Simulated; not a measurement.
The numbers below are computed, except where a source is named.
Question: Ionisation of Ra, [Rn] 7s2, to Ra+, [Rn] 7s1, under several functionals. Dirac Kohn-Sham, spin-unpolarised, spherical densities, finite nucleus; a radial shooting solver on a logarithmic mesh with Libxc functionals. Known Delta-SCF values: exchange-only B88 4.866 eV; Wu-Cohen GGA 5.444 eV. What does PBEsol give, and what is its highest occupied eigenvalue?

Answer: 5.465 eV by Delta-SCF; the 7s1/2 eigenvalue is -3.304 eV. NIST: 5.278 eV (measured).

Beside tabulated values, note that spin-unpolarised runs miss the spin-polarisation part of the exchange energy of open shells.

Timing: 12 timed runs behind this took 0.22 to 0.23 s of wall time each (median 0.22 s), on one thread (processor not recorded).
